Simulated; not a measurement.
Trial structure: C3H10Ga2 (intended: SMILES [CH3][GaH][C@@H](C)[GaH2]), torsions set: C1-Ga2-C3-Ga5 = 120 deg, H6-C1-Ga2-C3 = -60 deg, Ga2-C3-C4-H11 = 180 deg.

```xyz
15

C      2.2592    -0.5959    -0.5996
Ga     0.6259     0.4152    -1.0225
C     -1.1270    -0.0130    -0.1772
C     -0.9380    -1.1720     0.7483
Ga    -1.7113     1.6045     0.7949
H      2.5065    -0.5297     0.4726
H      2.1776    -1.6749    -0.8559
H      3.1120    -0.1607    -1.1665
H      0.7328     1.7169    -1.7719
H     -1.8495    -0.2722    -0.9672
H     -1.9317    -1.3959     1.2116
H     -0.5257    -2.0512     0.2332
H     -0.2784    -0.8823     1.5968
H     -0.6670     2.2947     1.7125
H     -2.3851     2.7164    -0.2093
```
Charge 0, spin multiplicity 1.

**Question.** Does this structure survive relaxation with PBE0/def2-TZVP, restricted, and what comes out?

**Answer.** After 20 energy evaluations the energy has fallen by 0.78 eV and the intended bonds are there. The end point (C1): probably a shallow saddle point (37i cm⁻¹; another run reaches a lower structure with the same bonds). The set torsions now read 119, -55, -172°.

Final geometry:
Bonds (Å): C1–Ga2 1.972, C1–H6 1.094, C1–H7 1.094, C1–H8 1.090, Ga2–C3 1.981, Ga2–H9 1.578, C3–C4 1.531, C3–Ga5 1.964, C3–H10 1.101, C4–H11 1.095, C4–H12 1.095, C4–H13 1.093, Ga5–H14 1.576, Ga5–H15 1.573; angles (°): Ga2–C1–H6 110.5, Ga2–C1–H7 110.1, Ga2–C1–H8 112.2, H6–C1–H7 106.8, H6–C1–H8 108.7, H7–C1–H8 108.4, C1–Ga2–C3 119.5, C1–Ga2–H9 121.6, C3–Ga2–H9 118.9, Ga2–C3–C4 114.0, Ga2–C3–Ga5 109.5, Ga2–C3–H10 101.6, C4–C3–Ga5 114.9, C4–C3–H10 112.3, Ga5–C3–H10 103.1, C3–C4–H11 112.5, C3–C4–H12 112.7, C3–C4–H13 111.4, H11–C4–H12 106.7, H11–C4–H13 106.6, H12–C4–H13 106.7, C3–Ga5–H14 119.4, C3–Ga5–H15 120.7, H14–Ga5–H15 119.9.

Another start of this set ends 0.007 eV lower at this level (same bonds; that end against this one: another conformation, C–C–Ga–C torsions 164° against 12°; C1). Bonds are judged by distance (1.2 times the sum of covalent radii, 1.32 for bridging hydrogen, 1.5 where pieces are held stiffly; atoms across a flat four-ring of two O, N, S or halogen bridges, and doubly bridged s-block atoms, are not joined).
